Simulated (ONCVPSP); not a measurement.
**Building the ONCV potential for Zr (Z = 40) (revPBE, scalar-relativistic).**

- Element: zirconium
- Generator: ONCVPSP 4.0.1
- Type: optimised norm-conserving Vanderbilt (ONCV)
- Functional: revPBE
- Relativity: scalar-relativistic
- Frozen core: [Ar] 3d10
- Valence charge: 12
- Reference configuration: 4s2 4p6 4d2 5s2
- Partial waves: 4s+5s: rc 1.80 bohr, ncon 4, nbas 8, qcut 6.2 1/bohr, 3 projectors, debl 2.9 Ha; 4p: rc 1.65 bohr, ncon 5, nbas 10, qcut 8.5 1/bohr, 2 projectors, debl 2.1 Ha; 4d: rc 1.65 bohr, ncon 5, nbas 9, qcut 7.4 1/bohr, local; f scattering state at 0.11 Ha: rc 1.80 bohr, ncon 4, nbas 8, qcut 5.8 1/bohr, 1 projector
- Local potential: the d channel
- Core correction: none

Task: Does the generator finish with these settings?

Result: Yes, a potential is produced and its reference levels are reproduced.

Task: Estimate the cutoffs (Ha) at which the residual kinetic energy of the hardest occupied pseudo-wave falls to 1 and 0.1 mHa per electron.

Result: 25 Ha and 30 Ha.

Task: Does the potential have ghost states?

Result: Ghosts flagged at negative energy: s at -67.3 eV; no localised positive-energy state flagged. A true bound ghost makes a file unfit for plane-wave use.

Task: Which valence shell sets the plane-wave cutoff?

Result: 4p: 25 Ha for 1 mHa per electron, against 16 Ha for 4d.

Task: Tests: 4s2 4p6 4d2 5s1; 4s2 4p6 4d2 5s0; 4s2 4p6 4d1 5s0; 4s2 4p6 4d3 5s1. Which has the largest error in its energy relative to the reference configuration, and how large is it?

Result: 4s2 4p6 4d2 5s0, with -3.4 meV (all-electron minus pseudo) on +19.86 eV.

Cost: the ONCVPSP run behind this took 5.7 s of wall time on one thread (processor not recorded).
